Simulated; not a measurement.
P4+, 11 electrons, occupied as [He] 2s1.75 2p6 3s1 3p0.25 (fractional occupations, a model configuration). Method: Dirac Kohn-Sham, PBE, spin-unpolarised, spherical densities, point nucleus; open shells are shared between the two j in proportion to 2j + 1; computed with a radial shooting solver on a logarithmic mesh with Libxc functionals.

Unscreened Slater integrals over Kohn-Sham orbitals (cm^-1). Large and small components are both included. Empty in this configuration: 3d3/2.

| integral | value |
|---|---|
| F0(3p3/2,3p3/2) | 116190 |
| F2(3p3/2,3p3/2) | 59637 |
| F0(3p3/2,3p1/2) | 116330 |
| G2(3p3/2,3p1/2) | 59696 |
| F0(3p3/2,3s1/2) | 120360 |
| G1(3p3/2,3s1/2) | 80762 |
| F0(3p3/2,2p3/2) | 156460 |
| F2(3p3/2,2p3/2) | 30552 |
| G0(3p3/2,2p3/2) | 12918 |
| G2(3p3/2,2p3/2) | 12983 |
| F0(3p3/2,3d3/2) | 109780 |
| F2(3p3/2,3d3/2) | 55398 |
| G1(3p3/2,3d3/2) | 68926 |
| G3(3p3/2,3d3/2) | 42815 |
| F0(3p1/2,3p1/2) | 116470 |
| F0(3p1/2,3s1/2) | 120510 |
| G1(3p1/2,3s1/2) | 80896 |
| F0(3p1/2,2p3/2) | 156790 |
| G2(3p1/2,2p3/2) | 12966 |
| F0(3p1/2,3d3/2) | 109900 |
| G1(3p1/2,3d3/2) | 69030 |
| F0(3s1/2,3s1/2) | 125120 |
| F0(3s1/2,2p3/2) | 164910 |
| G1(3s1/2,2p3/2) | 14001 |
| F0(3s1/2,3d3/2) | 113490 |
| G2(3s1/2,3d3/2) | 53901 |
| F0(2p3/2,2p3/2) | 421550 |
| F2(2p3/2,2p3/2) | 194880 |
| F0(2p3/2,3d3/2) | 138000 |
| F2(2p3/2,3d3/2) | 23532 |
| G1(2p3/2,3d3/2) | 15379 |
| G3(2p3/2,3d3/2) | 8659.4 |
| F0(3d3/2,3d3/2) | 104780 |
| F2(3d3/2,3d3/2) | 53032 |

Run time: the calculation behind this took 0.08 s on one thread (processor not recorded).
